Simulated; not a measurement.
Reactions of C4H6ClF, SMILES `C=C(C)C(F)Cl`.

Isolated molecules relaxed with PBE0-D4/def2-TZVP; ΔE leaves out vibrations. CCSD(T)/CBS is the MP2 limit (def2-TZVPP, def2-QZVPP) plus CCSD(T) − MP2 in def2-TZVPP, frozen cores. This one scheme is used for every species. DFT in def2-TZVPP. Elements past krypton have def2 core potentials. For I outer-core shells are correlated without core-valence functions, which leaves a few kJ/mol of doubt a bond. One conformer a species, not always the lowest.

```
                                               reaction  HF/CBS(def2) (eV)  PBE-D4 (eV)  CCSD(T)/CBS(def2) (eV)
      `C=C(C)C(F)Cl` + `C=CI` → `C=C(C)I` + `C=CC(F)Cl`              -0.04        -0.02                   -0.03
  `C=C(C)C(F)Cl` + `[SiH3]S` → `C=C(C)S[SiH3]` + `FCCl`               0.29         0.19                    0.24
`C=C(C)C(F)Cl` + `CC(=N)O` → `C/N=C(\C)O` + `C=CC(F)Cl`               0.48         0.47                    0.51
        `C=C(C)C(F)Cl` + SiH₄ → `FC([SiH3])Cl` + `C=CC`               0.06         0.08                    0.10
              `C=C(C)C(F)Cl` + H–F → `FC(F)Cl` + `C=CC`               0.07         0.28                    0.43
  `C=C(C)C(F)Cl` + `[AlH3]` → `C=[C](C)[AlH2]` + `FCCl`              -0.24        -0.20                   -0.18
```

Largest T1 diagnostic: 0.013, for `CC(=N)O`.

Wall times of runs on species here (2 to 13 atoms): PBE-D4/def2-TZVPP single point (16 runs), 0.2 to 3.4 s each; CCSD(T)/def2-TZVPP single point (16 runs), 0.25 s to 6 min each. They ran on 2 to 4 threads of various AMD EPYC, Arm Neoverse and Intel Xeon processors (where recorded). Some hosts were shared, so the times are rough. The program was a development build.
